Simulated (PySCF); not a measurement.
A PySCF script (with the pyscf-properties extension) for the NMR shieldings of `CC[N](C)[GeH2][N](C)C`, C$_{5}$H$_{16}$GeN$_{2}$, on a GFN2-xTB geometry:

```python
import basis_set_exchange as bse
import numpy as np
from pyscf import gto, dft
from pyscf.prop import nmr

atoms = """
C    -2.309085   -0.208865    1.204058
C    -1.618066    0.688410    0.178807
N    -0.930253   -0.058580   -0.854508
C    -1.811623   -0.664900   -1.826511
Ge    0.794567    0.361668   -1.253864
N     1.670634    0.224835    0.335939
C     2.845746    1.004932    0.643580
C     1.621599   -1.015264    1.075985
H    -2.745056    0.401822    1.991044
H    -3.102748   -0.791249    0.743418
H    -1.587918   -0.890504    1.647525
H    -0.871136    1.297130    0.696599
H    -2.361675    1.365705   -0.267668
H    -2.421806   -1.444834   -1.364304
H    -2.485003    0.070223   -2.284593
H    -1.212990   -1.122116   -2.613395
H     1.144236   -0.615808   -2.365047
H     1.105824    1.785098   -1.687055
H     3.774540    0.452523    0.452400
H     2.847800    1.908986    0.035903
H     2.835438    1.292622    1.699765
H     0.727084   -1.563912    0.785659
H     1.579374   -0.811742    2.150711
H     2.498784   -1.646414    0.883110
"""
names = dict.fromkeys(["C", "N", "Ge", "H"], "pcSseg-1")
basis = {el: gto.basis.parse(bse.get_basis(n, elements=[el], fmt="nwchem")) for el, n in names.items()}
mol = gto.M(atom=atoms, basis=basis, charge=0, verbose=0)
mf = dft.RKS(mol, xc="PBE0")
mf.grids.level = 2
mf.grids.alignment = dft.numint.BLKSIZE   # the property module wants whole blocks of grid points
mf.conv_tol = 1e-9
mf.kernel()

calc = nmr.RKS(mf)   # GIAO
C = mf.mo_coeff
Co = C[:, mf.mo_occ > 0]
resp = mf.gen_response(singlet=True, hermi=2)
def vind(x):   # induced exchange potential for any number of trial vectors
    d = np.einsum("pi,xij,qj->xpq", C, 2 * x.reshape(-1, C.shape[1], Co.shape[1]), Co, optimize=True)
    return np.einsum("xpq,pi,qj->xij", resp(d - d.transpose(0, 2, 1)), C, Co, optimize=True).ravel()
mo1, _ = nmr.rhf.solve_mo1(calc, with_cphf=vind)
sigma = calc.kernel(mo1)
for i, s in enumerate(sigma):   # ppm
    w = np.linalg.eigvalsh((s + s.T) / 2)
    print("%2d %-2s iso %8.1f  s11 %8.1f  s22 %8.1f  s33 %8.1f" % (i, mol.atom_pure_symbol(i), w.mean(), *w))
```

Task: Give the expected output.

Result: 
```
 0 C  iso    170.8  s11    147.1  s22    177.9  s33    187.3
 1 C  iso    137.7  s11    111.2  s22    132.8  s33    169.1
 2 N  iso    227.0  s11    187.4  s22    223.4  s33    270.4
 3 C  iso    148.6  s11    118.2  s22    141.7  s33    185.9
 4 Ge iso   1325.3  s11   1234.1  s22   1292.4  s33   1449.4
 5 N  iso    237.5  s11    200.1  s22    247.2  s33    265.2
 6 C  iso    144.2  s11    118.9  s22    128.3  s33    185.6
 7 C  iso    145.8  s11    119.8  s22    133.7  s33    183.8
 8 H  iso     30.9  s11     26.7  s22     27.5  s33     38.4
 9 H  iso     30.0  s11     25.0  s22     29.4  s33     35.7
10 H  iso     30.9  s11     25.9  s22     31.0  s33     35.8
11 H  iso     28.4  s11     22.7  s22     30.2  s33     32.2
12 H  iso     29.1  s11     23.5  s22     28.8  s33     35.1
13 H  iso     28.6  s11     23.1  s22     26.8  s33     35.9
14 H  iso     29.5  s11     24.5  s22     26.6  s33     37.2
15 H  iso     28.9  s11     23.6  s22     27.6  s33     35.4
16 H  iso     26.9  s11     20.3  s22     22.2  s33     38.0
17 H  iso     26.9  s11     20.3  s22     22.2  s33     38.1
18 H  iso     29.2  s11     24.2  s22     26.6  s33     36.9
19 H  iso     28.8  s11     23.7  s22     27.1  s33     35.5
20 H  iso     29.0  s11     23.8  s22     26.6  s33     36.5
21 H  iso     28.3  s11     22.5  s22     29.5  s33     32.9
22 H  iso     29.3  s11     24.9  s22     26.7  s33     36.2
23 H  iso     29.3  s11     24.7  s22     26.5  s33     36.8
```

These numbers come from an equivalent density-fitted implementation of the same equations, which agrees with the script to about 0.01 ppm for H and up to a few tenths of a ppm for heavy atoms, so last digits may differ.

Relativistic effects, spin–orbit coupling among them, are left out; they matter for Ge and for the light atoms bonded to it.

Size and cost of the density-fitted run: 240 basis functions, 110 s wall time on 1 thread of an Arm Neoverse N1, shared host; peak memory 1 GiB.
